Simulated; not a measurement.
The neon ion Ne3+, 7 electrons, occupied as 2s2 2p3 3s2 (not the ground configuration). All-electron calculation, scalar-relativistic Kohn-Sham, RPBE, spin-polarised, spherical densities, finite nucleus; open shells are filled with parallel spins first; Fermi nuclear charge, rms radius 3.0055 fm. Program: a radial shooting solver on a logarithmic mesh with Libxc functionals.

Unscreened Slater integrals over Kohn-Sham orbitals (cm^-1). They are taken over the spin-up orbitals.

F0(3s,3s): 100690
F0(3s,2p): 132750
G1(3s,2p): 11031
F0(3s,2s): 130440
G0(3s,2s): 8895.1
F0(2p,2p): 344540
F2(2p,2p): 162600
F0(2p,2s): 313830
G1(2p,2s): 178310
F0(2s,2s): 294310

Derived for the open shells (J is the average intra-shell exchange parameter used in DFT+U). 2p: J = F2/5 = 32520 cm^-1.

Time and hardware: the run behind this needed 0.17 s on one thread (processor not recorded).
